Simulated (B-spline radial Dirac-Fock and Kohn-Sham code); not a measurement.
# Satellites and hypersatellites of the K lines of Po³⁺

System: polonium as Po³⁺, configuration [Xe] 4f14 5d10 6s2 6p1.

Method: relaxed Dirac-Fock hole states (ΔSCF) with Breit and QED corrections and a finite nucleus. Computed with a radial finite-basis atomic code. Each two-hole energy is an average over J within one jj subconfiguration, not an observable level; in light atoms, where LS coupling holds, the j-resolved values are not observed lines, and for a K spectator the Kα1 hypersatellite is nearly forbidden. Correlation energy is missing from these numbers.

Lines without a spectator: Kα2 (K-L2) 76856.9 eV, Kα1 (K-L3) 79285.0 eV, Kβ3 (K-M2) 89245.4 eV, Kβ1 (K-M3) 89796.4 eV. Shifts in eV with one spectator hole (a dash: not computed, or left out as unreliable):

| spectator hole | Kα2 | Kα1 | Kβ3 | Kβ1 |
| --- | --- | --- | --- | --- |
| K (1s) | +1198.0 | +1318.8 | +1559.8 | +1588.5 |
| L2 (2p1/2) | +161.3 | +225.9 | – | +407.5 |
| L3 (2p3/2) | +105.1 | +121.8 | +278.4 | – |
| M2 (3p1/2) | – | +37.5 | +67.1 | +80.1 |
| M3 (3p3/2) | +17.01 | – | +51.4 | +53.1 |
| M4 (3d3/2) | +5.32 | +2.21 | – | – |
| M5 (3d5/2) | -0.74 | +4.19 | – | – |

Run: 95 s of CPU time on 1 thread of Intel(R) Xeon(R) Platinum 8259CL CPU @ 2.50GHz (shared host), peak memory 0.67 GiB.
